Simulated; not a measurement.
An input meant for SnEt3F (C₆H₁₅FSn) (charge 0, singlet).

```yaml
crystal:
  periodic: [false, false, false]
  atoms:
    - {symbol: Sn, position_ang: [-0.034064, -0.033618, -0.014130]}
    - {symbol: C, position_ang: [0.126245, -0.772707, 4.665356]}
    - {symbol: C, position_ang: [-2.890141, -1.510347, 5.925743]}
    - {symbol: H, position_ang: [1.069441, 1.206258, 5.703871]}
    - {symbol: H, position_ang: [1.705016, -2.572952, 5.044006]}
    - {symbol: H, position_ang: [-2.781191, -1.964467, 8.306357]}
    - {symbol: H, position_ang: [-4.460275, 0.310946, 5.618464]}
    - {symbol: H, position_ang: [-3.842196, -3.461552, 4.852608]}
    - {symbol: C, position_ang: [4.142277, -0.233845, -2.246725]}
    - {symbol: C, position_ang: [5.704236, -3.156104, -1.745848]}
    - {symbol: H, position_ang: [5.485936, 1.639135, -1.491072]}
    - {symbol: H, position_ang: [3.699168, 0.137327, -4.601041]}
    - {symbol: H, position_ang: [7.800576, -3.273059, -2.961226]}
    - {symbol: H, position_ang: [6.217980, -3.509337, 0.596784]}
    - {symbol: H, position_ang: [4.339258, -5.022195, -2.467323]}
    - {symbol: C, position_ang: [-2.900382, 3.475334, -1.406706]}
    - {symbol: C, position_ang: [-3.501455, 3.387573, -4.702325]}
    - {symbol: H, position_ang: [-1.887316, 5.575929, -0.738843]}
    - {symbol: H, position_ang: [-4.949692, 3.258795, -0.129867]}
    - {symbol: H, position_ang: [-5.030073, 5.144173, -5.382984]}
    - {symbol: H, position_ang: [-1.469426, 3.671576, -5.993409]}
    - {symbol: H, position_ang: [-4.480346, 1.273944, -5.365979]}
    - {symbol: F, position_ang: [-2.063554, -3.570829, -1.465687]}
basis:
  gaussian: {orbitals: def2-mTZVP}
hamiltonian: {xc: {name: PBEsol}, dispersion: d4}
accuracy: high
scf: {omitted_lower_state_checks: [starts]}
output: {forces: true}
```

```sh
$ dft run in.yaml --threads 4 --pin off --events-out ev --progress --plain --max-ram 8704MiB
```

It prints (some lines left out):

```
Functional definition: PBEsol
4517 factors; integrals over basis functions are off by at most 1.9e-7 eV
mean field evaluation 1: about -14855.7910 eV, gradient 7.3e1 eV
mean field evaluation 2: about -14135.6367 eV, gradient 2.4e2 eV
mean field evaluation 4: about -13912.6859 eV, gradient 2.6e2 eV
mean field evaluation 8: about -14873.4635 eV, gradient 4.2e0 eV
mean field evaluation 16: about -14873.5107 eV, gradient 1.1e-1 eV
mean field evaluation 32: about -14873.5191 eV, gradient 5.5e-4 eV
mean field -14873.51910168 eV, -546.5917453533 hartree, gradient 2.9e-8 eV, S^2 0.000000; 0 other end points of the search recorded, 0 dependent functions left out
reference -14873.51911417 eV, -546.5917458123 hartree; 41, 41 occupied and 173, 173 virtual orbitals, 4517 factors
Total energy: -14873.63820882 eV, -546.5961224599 hartree
Atom 0 at    -0.034064    -0.033618    -0.014130 Å, force    -0.224443    -0.390243    -0.162084 eV/Å
Atom 1 at     0.126245    -0.772707     4.665356 Å, force     1.460526     0.029683     1.118678 eV/Å
Atom 2 at    -2.890141    -1.510347     5.925743 Å, force    -1.407932    -0.339166     0.547795 eV/Å
Atom 3 at     1.069441     1.206258     5.703871 Å, force    -0.725347    -1.662035    -0.829944 eV/Å
Atom 4 at     1.705016    -2.572952     5.044006 Å, force    -1.271334     1.531744    -0.269738 eV/Å
Atom 5 at    -2.781191    -1.964467     8.306357 Å, force    -0.062769     0.355594    -1.844137 eV/Å
Atom 6 at    -4.460275     0.310946     5.618464 Å, force     1.246033    -1.418455     0.231287 eV/Å
Atom 7 at    -3.842196    -3.461552     4.852608 Å, force     0.765983     1.536464     0.831951 eV/Å
Atom 8 at     4.142277    -0.233845    -2.246725 Å, force     0.785825     1.262203    -1.081595 eV/Å
Atom 9 at     5.704236    -3.156104    -1.745848 Å, force     0.694429    -1.362006     0.248417 eV/Å
Atom 10 at     5.485936     1.639135    -1.491072 Å, force    -1.102489    -1.516171    -0.682213 eV/Å
Atom 11 at     3.699168     0.137327    -4.601041 Å, force     0.410319    -0.253875     1.949156 eV/Å
Atom 12 at     7.800576    -3.273059    -2.961226 Å, force    -1.627090     0.110795     0.934036 eV/Å
Atom 13 at     6.217980    -3.509337     0.596784 Å, force    -0.412456     0.294249    -1.832757 eV/Å
Atom 14 at     4.339258    -5.022195    -2.467323 Å, force     1.058805     1.482394     0.564610 eV/Å
Atom 15 at    -2.900382     3.475334    -1.406706 Å, force    -0.803709     1.302170     1.027263 eV/Å
Atom 16 at    -3.501455     3.387573    -4.702325 Å, force    -0.260549    -0.070004    -1.524258 eV/Å
Atom 17 at    -1.887316     5.575929    -0.738843 Å, force    -0.885845    -1.713393    -0.511692 eV/Å
Atom 18 at    -4.949692     3.258795    -0.129867 Å, force     1.704644     0.245602    -1.035418 eV/Å
Atom 19 at    -5.030073     5.144173    -5.382984 Å, force     1.183048    -1.353382     0.547223 eV/Å
Atom 20 at    -1.469426     3.671576    -5.993409 Å, force    -1.583528    -0.222514     1.029169 eV/Å
Atom 21 at    -4.480346     1.273944    -5.365979 Å, force     0.773743     1.657323     0.541121 eV/Å
Atom 22 at    -2.063554    -3.570829    -1.465687 Å, force     0.284136     0.493022     0.203130 eV/Å
Dipole moment:     0.601224     1.020034     0.439554 e Å
Checks for a lower state left out: starts
```

In this input the geometry is stretched to more than twice its size. The calculation finished and met its thresholds. The result belongs to that input, not to the species as meant.

In the def2 sets Sn takes a core potential; there is no spin–orbit coupling.

Run time: the calculation behind this (23 atoms in its input) took 16 s on 4 threads of Arm Neoverse V2. The host was shared, so the time is rough. The program was a development build.
